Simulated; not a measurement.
Total energies of Al(SeMe2)Me3 (C₅H₁₅AlSe) from the program at PBE0-D4/def2-TZVP, gas phase (1 Eh = 27.2114 eV = 2625.5 kJ/mol). The reference geometry is relaxed at PBE-D4/def2-SVP.

```xyz
22

Al   -0.023    1.079    0.309
Se   -0.164   -0.865   -1.490
C    -1.461   -2.032   -0.599
C     1.462   -1.842   -0.999
H    -1.196   -2.131    0.470
H    -1.484   -3.017   -1.101
H    -2.446   -1.538   -0.693
H     1.526   -1.927    0.101
H     1.457   -2.838   -1.478
H     2.313   -1.245   -1.376
C     0.030    0.035    2.010
H     0.219    0.736    2.855
H     0.843   -0.722    2.064
H    -0.926   -0.480    2.251
C    -1.728    2.007   -0.132
H    -1.868    2.885    0.538
H    -2.628    1.368    0.011
H    -1.758    2.398   -1.171
C     1.689    1.890   -0.307
H     1.907    2.806    0.288
H     1.667    2.212   -1.371
H     2.569    1.223   -0.176
```

| state | geometry | energy (Eh) |
| --- | --- | --- |
| charge 0 singlet | reference | -2843.01882 |
| charge 1 doublet | reference | -2842.69906 |
| charge 1 doublet | relaxed at PBE-D4/def2-SVP | -2842.72791 |
| free Al atom (doublet) | – | -242.24894 |
| free Se atom (triplet) | – | -2401.20505 |
| free C atom (triplet) | – | -37.80537 |
| free H atom (doublet) | – | -0.50104 |

Q: Work out the vertical ionisation energy to the doublet.

A: E(charge 1 doublet) − E(charge 0 singlet) = -2842.69906 − (-2843.01882) = 0.31976 Eh = 8.70 eV. For comparison, −ε of the highest occupied level is 6.93 eV at this level, 1.77 eV less.

Q: How much does the charge 1 doublet relax, and what is the adiabatic ionisation energy?

A: Relaxation: -2842.69906 − (-2842.72791) = 0.02885 Eh = 0.79 eV. Adiabatic ionisation energy: 0.29091 Eh = 7.92 eV, without zero-point energy. 

Q: What is the binding energy per atom against free atoms?

A: Atoms: 1 × (-242.24894) + 1 × (-2401.20505) + 5 × (-37.80537) + 15 × (-0.50104) = -2839.99644 Eh. Binding: -2839.99644 − (-2843.01882) = 3.02238 Eh = 82.24 eV, or 3.74 eV for each of 22 atoms (no zero-point energy, no counterpoise term).

Time and hardware: 3 timed runs behind this (PBE0-D4/def2-TZVP single point; inputs of 22 atoms) took 16 to 18 s of wall time each, on one NVIDIA H100 GPU, with 2 threads of AMD EPYC 7R13. Launch command: `dft run in.yaml --threads 2 --pin off --events-out ev --progress --plain --max-ram 32768MiB --backend cuda --devices 0, --max-vram 18GiB`. The hosts and some GPUs were shared, and the program was a development build.
